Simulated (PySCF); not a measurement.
Cl5OSi2, charge +1, singlet, at a GFN2-xTB geometry (a state made from the parent by changing its charge). Base run: HF/def2-SVP (PySCF).

Input for PySCF:
```python
from pyscf import gto, scf

mol = gto.M(
    atom='''
Cl    2.52664196   -1.88834712   -0.31133572
Si    1.79144924   -0.10298232   -0.30640423
Cl    2.70840862    1.57627649   -0.56414314
O     0.25529141   -0.00244225   -0.06080890
Si   -1.46914408    0.08758033    0.24516675
Cl   -1.55403747    1.43055866    1.69280066
Cl   -1.90996954   -1.76373290    0.77877591
Cl   -2.15660849    0.65907819   -1.51705088
''',
    basis='def2-svp',
    charge=1,
    verbose=4,
)

mf = scf.RHF(mol)
mf.kernel()
mf.analyze()
```

Each row names what was changed in the base input (with any setting that the change needs).

| change | ΔE vs base (mEh) | fitting functions |
|---|---|---|
| base | 0.000 | - |
| auxbasis = def2-tzvp-ri | -26.388 | 867 |
| exchange = seminumerical (SGX) (with mf = sgx.sgx_fit(mf, auxbasis='def2-universal-jfit'); with mf.with_df.dfj = True) | -0.723 | 406 |
| auxbasis = def2-universal-jfit | 13352.2 | 406 |
| auxbasis = even-tempered beta=3.0 | -0.646 | 855 |
| auxbasis = cc-pvdz-jkfit | 1.305 | 854 |
| only_dfj = on; auxbasis = def2-universal-jfit | -0.699 | 406 |
| auxbasis = default (with mf = mf.density_fit()) | 0.299 | 973 |
| auxbasis = autoaux | 1.305 | 1183 |
| auxbasis = even-tempered beta=1.6 | 0.141 | 1866 |

A fitting set is made for a task (jfit for Coulomb, jkfit for Coulomb and exchange, ri for correlation) and for a family of orbital bases.
